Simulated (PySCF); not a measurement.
C5H5BS.
Numbering: `[S:1]=[CH:2][C:3]1=[CH:4][CH:5]=[CH:6][BH:7]1` (hydrogens: H8 on C2; H9 on C4; H10 on C5; H11 on C6; H12 on B7)

Theory: PBE0-D3(BJ)/def2-SVP geometry optimisation, gas phase (PySCF).

Q: Give the optimised bond lengths and angles.

A: 
```
  bond  length (bohr)   order
 S1=C2          3.086  double
 C2–C3          2.712  single
 C3=C4          2.573  double
 C4–C5          2.812  single
 C5=C6          2.554  double
 C6–B7          2.983  single
 C3–B7          3.023  single
 C2–H8          2.086  single
 C4–H9          2.070  single
C5–H10          2.069  single
C6–H11          2.062  single
B7–H12          2.271  single
```

Orders are formal, as drawn. A selection of angles:
```
    angle  degrees
 S1–C2–C3    126.0
 S1–C2–H8    119.0
 C3–C2–H8    115.0
 C2–C3–C4    123.8
 C2–C3–B7    130.8
 C4–C3–B7    105.4
 C3–C4–C5    112.0
 C3–C4–H9    125.4
 C5–C4–H9    122.6
 C4–C5–C6    112.1
C4–C5–H10    121.7
C6–C5–H10    126.2
 C5–C6–B7    106.3
C5–C6–H11    123.3
B7–C6–H11    130.4
C6–B7–H12    128.3
 C3–B7–C6    104.2
C3–B7–H12    127.5
```

Torsions: S1–C2–C3–C4 180° (antiperiplanar); C2–C3–C4–C5 180° (antiperiplanar); C3–C4–C5–C6 0° (synperiplanar); C4–C5–C6–B7 0° (synperiplanar); C5–C6–B7–C3 0° (synperiplanar); C2–C3–B7–C6 180° (antiperiplanar).

The 4 C–C bonds span 1.351 Å (C5=C6, drawn double) to 1.488 Å (C4–C5, drawn single), a spread of 0.137 Å. The 5-membered ring C3–C4–C5–C6–B7 has internal angles of 104.2° to 112.1° (sum 540°, against 540° for a flat polygon); it is planar, 0.00 Å rms from its mean plane, widest ring torsion 0°. B7 (ring boron) is planar (angles 128.3°, 127.5° and 104.2°, sum 360.0°, 0.00 Å off the plane of its three neighbours). The B–C distances run from 1.578 Å (C6–B7, drawn single) to 1.599 Å (C3–B7, drawn single), a spread of 0.021 Å. The 7 heavy atoms lie in one plane (0.001 Å rms).

Point group: Cs (tolerance 0.08 Å). Stationary, but not proved a minimum. The numbers are those of one conformer.

Run time: the PBE0-D3(BJ)/def2-SVP geometry optimisation behind this (12 atoms in its input) took 30 s on one thread of Arm Neoverse V1, with a peak memory of 0.56 GiB. The host was shared, so the time is rough.
